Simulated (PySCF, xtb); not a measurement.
C₂H₂N₃, SMILES N1C=N[N]C=1 (connectivity only; charge and spin as stated), charge -1, multiplicity 1.

Harmonic wavenumbers (cm⁻¹) from GFN2-xTB run with xtb 6.7.1 at its own minimum, in rising order: 661, 673, 826, 832, 964, 965, 1080, 1149, 1169, 1273, 1296, 1404, 1503, 3013, 3026.

What does PBE0-D3(BJ)/def2-SVPD (PySCF) give at its own minimum? (The exact figures need the calculation; the answer reports its results.)

710, 728, 831, 832, 991, 998, 1103, 1201, 1209, 1294, 1320, 1428, 1533, 3184, 3189. Paired by order, the mean absolute difference is 48 cm⁻¹ and the zero-point energies are 28.4 and 29.4 kcal/mol.
